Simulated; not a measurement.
The numbers below are computed, except where a source is named.
Neutral moscovium inside a hard spherical wall (all orbitals vanish at R), configuration held at [Rn] 5f14 6d10 7s2 7p3 and not refilled when levels cross. Level of theory: scalar-relativistic Kohn-Sham, LDA (Slater exchange, Perdew-Wang correlation), spin-polarised, spherical densities, point nucleus; open shells are filled with parallel spins first (spin-orbit coupling, left out, can overturn this in heavy ions) (a radial shooting solver on a logarithmic mesh with Libxc functionals). Eigenvalues in eV for spin up, with the zero of energy where the potential of the charges vanishes at infinity; a dash marks a level that is unbound or too diffuse for the functional's potential to be trusted. A positive occupied level is held by the wall or, in an anion where self-interaction has pushed it up, behind a barrier. The pressure on the wall is -dE/dV.

[
 {"R (bohr)": "free", "E (hartree)": "-50632.5961", "kinetic (hartree)": "70657.242", "e(6p)": "-85.832", "e(6d)": "-21.777", "e(7s)": "-19.375", "e(7p)": "-4.894", "e(7d, empty)": "-", "e(6f, empty)": "-", "pressure (GPa)": "0"},
 {"R (bohr)": "15", "E (hartree)": "-50632.5961", "kinetic (hartree)": "70657.245", "e(6p)": "-85.832", "e(6d)": "-21.777", "e(7s)": "-19.375", "e(7p)": "-4.893", "e(7d, empty)": "0.779", "e(6f, empty)": "2.284", "pressure (GPa)": "< 0.0001"},
 {"R (bohr)": "12", "E (hartree)": "-50632.5961", "kinetic (hartree)": "70657.245", "e(6p)": "-85.826", "e(6d)": "-21.771", "e(7s)": "-19.369", "e(7p)": "-4.889", "e(7d, empty)": "1.068", "e(6f, empty)": "3.192", "pressure (GPa)": "0.00105"},
 {"R (bohr)": "7", "E (hartree)": "-50632.5772", "kinetic (hartree)": "70657.376", "e(6p)": "-85.133", "e(6d)": "-21.102", "e(7s)": "-18.768", "e(7p)": "-4.280", "e(7d, empty)": "3.966", "e(6f, empty)": "7.705", "pressure (GPa)": "1.03"},
 {"R (bohr)": "6", "E (hartree)": "-50632.5363", "kinetic (hartree)": "70657.598", "e(6p)": "-84.285", "e(6d)": "-20.296", "e(7s)": "-18.061", "e(7p)": "-3.411", "e(7d, empty)": "6.434", "e(6f, empty)": "10.177", "pressure (GPa)": "4.50"},
 {"R (bohr)": "4", "E (hartree)": "-50631.8606", "kinetic (hartree)": "70660.910", "e(6p)": "-78.268", "e(6d)": "-14.790", "e(7s)": "-12.919", "e(7p)": "4.955", "e(7d, empty)": "24.228", "e(6f, empty)": "22.356", "pressure (GPa)": "153"},
 {"R (bohr)": "3.5", "E (hartree)": "-50631.0344", "kinetic (hartree)": "70664.835", "e(6p)": "-73.754", "e(6d)": "-10.682", "e(7s)": "-8.496", "e(7p)": "12.483", "e(7d, empty)": "37.755", "e(6f, empty)": "29.899", "pressure (GPa)": "473"},
 {"R (bohr)": "3", "E (hartree)": "-50628.9587", "kinetic (hartree)": "70674.300", "e(6p)": "-65.513", "e(6d)": "-2.868", "e(7s)": "0.945", "e(7p)": "28.113", "e(7d, empty)": "63.045", "e(6f, empty)": "43.078", "pressure (GPa)": "1700"},
 {"R (bohr)": "2.5", "E (hartree)": "-50623.0671", "kinetic (hartree)": "70699.423", "e(6p)": "-49.743", "e(6d)": "13.664", "e(7s)": "23.791", "e(7p)": "64.222", "e(7d, empty)": "114.98", "e(6f, empty)": "69.103", "pressure (GPa)": "7350"},
 {"R (bohr)": "2", "E (hartree)": "-50603.5138", "kinetic (hartree)": "70775.999", "e(6p)": "-16.001", "e(6d)": "54.385", "e(7s)": "88.660", "e(7p)": "158.56", "e(7d, empty)": "235.67", "e(6f, empty)": "129.26", "pressure (GPa)": "41100"},
 {"R (bohr)": "1.5", "E (hartree)": "-50521.3583", "kinetic (hartree)": "71068.838", "e(6p)": "84.959", "e(6d)": "185.69", "e(7s)": "314.76", "e(7p)": "450.62", "e(7d, empty)": "574.73", "e(6f, empty)": "304.14", "pressure (GPa)": "346000"}
]

Time and hardware: 11 timed runs behind this took 0.37 to 0.42 s of wall time each (median 0.38 s), on one thread (processor not recorded).
